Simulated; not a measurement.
Results of a calculation; reference values are marked as such.
Ag2+, configuration [Kr] 4d9. Level of theory: Dirac Kohn-Sham, B86b exchange with PBE correlation, spin-unpolarised, spherical densities, point nucleus; open shells fill j = l - 1/2 first (a radial shooting solver on a logarithmic mesh with Libxc functionals).

Normalised radial functions P(r) = r R(r) (large component), r in bohr:

r,3d5/2,4p3/2,4d3/2
0.001065,0.0000,0.0006,0.0000
0.001386,0.0000,0.0010,0.0000
0.001805,0.0000,0.0017,0.0000
0.00237,0.0000,0.0028,0.0000
0.003086,0.0001,0.0047,0.0000
0.004018,0.0002,0.0077,0.0001
0.005232,0.0004,0.0126,0.0002
0.006812,0.0008,0.0205,0.0004
0.008942,0.0018,0.0333,0.0008
0.01164,0.0038,0.0525,0.0015
0.01516,0.0079,0.0813,0.0031
0.01974,0.0162,0.1225,0.0062
0.02571,0.0326,0.1783,0.0122
0.03374,0.0651,0.2502,0.0239
0.04394,0.1236,0.3259,0.0447
0.05721,0.2253,0.3875,0.0803
0.0745,0.3906,0.4008,0.1371
0.09778,0.6446,0.3178,0.2221
0.1273,0.9688,0.1115,0.3249
0.1658,1.3248,-0.1974,0.4245
0.2159,1.6172,-0.5004,0.4745
0.2811,1.7231,-0.6165,0.4139
0.369,1.5512,-0.3810,0.1894
0.4805,1.1494,0.1670,-0.1683
0.6256,0.6737,0.7764,-0.5646
0.8146,0.2979,1.1209,-0.8564
1.061,0.0929,1.0495,-0.9365
1.392,0.0178,0.6937,-0.8074
1.813,0.0021,0.3372,-0.5740
2.361,0.0001,0.1159,-0.3349
3.074,0.0000,0.0263,-0.1546
4.003,0.0000,0.0035,-0.0526

3d5/2: eigenvalue -378.42 eV, 0 radial nodes, <r> = 0.347 bohr, 90 % of the charge inside 0.549 bohr. 4p3/2: eigenvalue -79.352 eV, 2 radial nodes at r = 0.141, 0.448 bohr, <r> = 1.01 bohr, 90 % of the charge inside 1.49 bohr. 4d3/2: eigenvalue -29.262 eV, 1 radial node at r = 0.428 bohr, <r> = 1.30 bohr, 90 % of the charge inside 2.05 bohr.

The calculation behind this took 0.11 s of wall time on one thread (processor not recorded).
